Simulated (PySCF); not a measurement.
## A survey of ¹⁷O NMR shifts

How the numbers were obtained: PBE0/pcSseg-1 with gauge-including orbitals, structure optimised with GFN2-xTB, in PySCF (one averaged value for each set of equivalent atoms, non-relativistic, one conformer, no solvent model).

Shieldings were converted by a linear fit to measured shifts: ¹⁷O (scatter 10.7 ppm rms, 12.2 ppm with the 3 outliers that the fit left out vs liquid water, solution or neat liquid). Occasional misses reach two or three times the rms, and more in compound classes unlike the fitted ones.

**Question.** Give the ¹⁷O shifts of `C=C(C)[Si@@H]1C[C@@H]1[SiH](O)O`, `C=CC(=C)[Si@@H](P)COC`, `CC[Si@H]1[SiH2]OC=C1OC`, `O[SiH](O)[C@@H]1C[Si@@H]1C1CC1`, `CC[C@H]1[SiH2]OCC(=O)[SiH2]1`.

**Answer.** 
| compound | environment | δ (ppm) |
| --- | --- | --- |
| [CH2:1]=[C:2]([CH3:3])[Si@@H:4]1[CH2:5][C@@H:6]1[SiH:7]([OH:8])[OH:9] | O8: oxygen bonded to Si, H | 6.3 |
| [CH2:1]=[C:2]([CH3:3])[Si@@H:4]1[CH2:5][C@@H:6]1[SiH:7]([OH:8])[OH:9] | O9: oxygen bonded to Si, H | -0.3 |
| C=CC(=C)[Si@@H](P)COC | ether oxygen | -20.5 |
| [CH3:1][CH2:2][Si@H:3]1[SiH2:4][O:5][CH:6]=[C:7]1[O:8][CH3:9] | O8: ether oxygen | 25.5 |
| [CH3:1][CH2:2][Si@H:3]1[SiH2:4][O:5][CH:6]=[C:7]1[O:8][CH3:9] | O5: oxygen bonded to C, Si, in a 5-membered ring | 8.5 |
| [OH:1][SiH:2]([OH:3])[C@@H:4]1[CH2:5][Si@@H:6]1[CH:7]1[CH2:8][CH2:9]1 | O1: oxygen bonded to Si, H | 5.0 |
| [OH:1][SiH:2]([OH:3])[C@@H:4]1[CH2:5][Si@@H:6]1[CH:7]1[CH2:8][CH2:9]1 | O3: oxygen bonded to Si, H | 4.6 |
| [CH3:1][CH2:2][C@H:3]1[SiH2:4][O:5][CH2:6][C:7](=[O:8])[SiH2:9]1 | O8: carbonyl oxygen | 750.4 |
| [CH3:1][CH2:2][C@H:3]1[SiH2:4][O:5][CH2:6][C:7](=[O:8])[SiH2:9]1 | O5: oxygen bonded to C, Si, in a 6-membered ring | -17.7 |

Cost: 5 timed runs behind this (PBE0/pcSseg-1 NMR shielding; inputs of 21 to 22 atoms) needed 56 to 97 s of wall time each (median 94 s), on one thread of Arm Neoverse N1 or Arm Neoverse V1. The hosts were shared, so the times are rough.
